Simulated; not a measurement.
Reaction (ligand exchange at the Si–N bond): `CO[SiH2]N[SiH2]Cl` + `[SH][GeH2][Cl]` → `Cl[SiH2][S][GeH2][Cl]` + `CO[SiH2]N`

Gas-phase electronic energies from the program, PBE0-D4/def2-TZVP geometries. CCSD(T)/CBS adds triple-zeta CCSD(T) − MP2 to the extrapolated MP2 energy (def2 sets, frozen cores). This one scheme is used for every species. Functionals use def2-TZVPP. B3LYP here is the variant with VWN-RPA as its local correlation; programs differ in this. For Ge outer-core shells are correlated without core-valence functions, which leaves a few kJ/mol of doubt a bond. Scalar relativity is left out up to krypton. Each species was taken in one conformer, which may not be the lowest.

```csv
level,ΔE (kcal/mol),difference from CCSD(T)/CBS
PBE-D4,-0.6,-1.7
r2SCAN-D4,0.8,-0.3
ωB97X-V,1.5,0.4
ωB97M-V,1.4,0.3
B2PLYP,2.0,0.9
PBE,-0.3,-1.4
r2SCAN,0.7,-0.4
PBE0,0.2,-0.9
B3LYP,2.3,1.2
HF/def2-TZVPP,4.4,3.3
MP2/def2-TZVPP,0.9,-0.2
SCS-MP2/def2-TZVPP,2.1,1.0
CCSD/def2-TZVPP,2.8,1.7
SCS-MP2/def2-QZVPP,1.5,0.4
HF/CBS(def2),4.7,3.6
CCSD/CBS(def2),1.6,0.5
CCSD(T)/CBS,1.1,0
```

Largest T1 diagnostic among the species: 0.011.

The D4 term adds −0.7 kcal/mol with B3LYP and −0.3 kcal/mol with PBE0; it sums over pairs of atoms, weighted by their polarisabilities, and B3LYP, whose exchange is more repulsive, gets the larger term. In def2-TZVPP, CCSD(T) changes the Hartree–Fock value by −2.2 kcal/mol (the triples alone add −0.6 kcal/mol) and MP2 changes it by −3.4 kcal/mol.

CCSD(T)/CBS has its own doubt, a few kJ/mol and more with outer-core shells, so smaller differences from it don't rank the levels.

Wall times of runs on species here (6 to 14 atoms): PBE-D4/def2-TZVPP single point (4 runs), 1.9 to 14 s each on 2 threads, plus one NVIDIA H100 GPU for 2 of the runs; B97M-V/def2-TZVPP single point, 6 s on 2 threads; CCSD(T)/def2-TZVPP single point (4 runs), 8 to 35 s each on 2 threads, plus one NVIDIA H100 GPU for 3 of the runs; PBE0-D4/def2-TZVP vibrational analysis, 61 s on 2 threads. The processor was AMD EPYC 7R13 (where recorded). Some hosts and some GPUs were shared, and the program was a development build.
